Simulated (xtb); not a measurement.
C4H12Al2F2, singlet, geometry from GFN2-xTB (such geometries of metal compounds can be far from the true shape).

xtb was given this input:
```
$ xtb mol.xyz --gfn 2 --alpb dmso --json

# file mol.xyz
20

Al     1.43967020    -0.01362501     0.01949163
Al    -1.43920895     0.01310938    -0.01903581
F      0.01185166     1.16685794     0.00427857
C      2.18634289    -0.02659944     1.85547841
H      1.90740165    -0.91763179     2.42783060
H      1.87060456     0.83335597     2.45563752
H      3.27852063    -0.00364946     1.83399262
C      2.15181892    -0.01433192    -1.83067662
H      2.83795678    -0.84446631    -2.01856663
H      2.71063360     0.89545855    -2.06741760
H      1.35376688    -0.09271528    -2.57861186
F     -0.01174692    -1.16724441     0.00113466
C     -2.15999064     0.02046430     1.82763452
H     -2.81557277    -0.83147543     2.02728951
H     -2.75395315     0.91251426     2.04490408
H     -1.36377841    -0.01508398     2.58074139
C     -2.17870622     0.02134050    -1.85800141
H     -1.96334345    -0.89847893    -2.41182548
H     -1.79947209     0.84437633    -2.47308341
H     -3.26649274     0.12273712    -1.84214460
```

Question: What is the computed HOMO-LUMO gap (GFN2-xTB with ALPB(dmso) in xtb)?

Answer: 5.92 eV

Question: Estimate the partial charges in atom order that GFN2-xTB with ALPB(dmso) returns for this input.

Answer: Al1 0.37, Al2 0.37, F3 -0.25, C4 -0.24, H5 0.07, H6 0.07, H7 0.04, C8 -0.24, H9 0.05, H10 0.05, H11 0.08, F12 -0.25, C13 -0.24, H14 0.05, H15 0.05, H16 0.08, C17 -0.24, H18 0.07, H19 0.07, H20 0.04

Question: What total energy does GFN2-xTB with ALPB(dmso) give?

Answer: -26.4567 Eh

Question: Predict the dipole moment from GFN2-xTB with ALPB(dmso).

Answer: 0.01 D
